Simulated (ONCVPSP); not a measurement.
**neptunium: excitation energies, all-electron against ONCV**

```json
{"Element": "Np (Z = 93)", "Generator": "ONCVPSP 4.0.1", "Type": "optimised norm-conserving Vanderbilt (ONCV)", "Functional": "LDA (Perdew-Zunger)", "Relativity": "scalar-relativistic", "Frozen core": "[Xe] 4f14 5d10", "Valence charge": "15", "Reference configuration": "5f4 6s2 6p6 6d1 7s2", "Partial waves": "6s+7s: rc 2.50 bohr, ncon 4, nbas 7, qcut 4.4 1/bohr, 2 projectors; 6p: rc 1.80 bohr, ncon 4, nbas 8, qcut 5.5 1/bohr, 2 projectors, debl 3.8 Ha; 6d: rc 3.40 bohr, ncon 3, nbas 7, qcut 5.5 1/bohr, 2 projectors, debl 3 Ha; 5f: rc 1.25 bohr, ncon 4, nbas 7, qcut 7.9 1/bohr, 2 projectors, debl 0.9 Ha", "Local potential": "polynomial inside 1.00 bohr (lpopt 5, dvloc0 3 Ha)", "Core correction": "Teter function, fcfact 2, rcfact 1.55"}
```

Energies are relative to the spin-unpolarised reference configuration 5f4 6s2 6p6 6d1 7s2; without spin polarisation the order of configurations can differ from experiment. Not all tests gave a result: 1 of 4 tests not solved or not reliable.

| valence configuration | charge | ΔE all-electron (eV) | error AE − PS (meV) |
| --- | --- | --- | --- |
| 5f4 6s2 6p6 6d1 7s1 | +1 | 7.048 | -4.6 |
| 5f4 6s2 6p6 6d1 7s0 | +2 | 19.605 | -15 |
| 5f5 6s2 6p6 6d0 7s2 | 0 | -0.960 | -73 |

Levels in the configuration 5f4 6s2 6p6 6d1 7s1:

| level | all-electron (eV) | pseudo (eV) |
| --- | --- | --- |
| 5f | -10.628 | -10.643 |
| 6s | -56.433 | -56.448 |
| 6p | -30.360 | -30.354 |
| 6d | -8.131 | -8.127 |
| 7s | -9.733 | -9.734 |

Note: ghosts flagged at negative energy: s at -268.1 eV, p at -66.4 eV; GHOST(+) flagged for d at 56.5 eV, f at 109.8 eV. A true bound ghost makes a file unfit for plane-wave use.

The ONCVPSP run behind this took 5.7 s on one thread (processor not recorded).
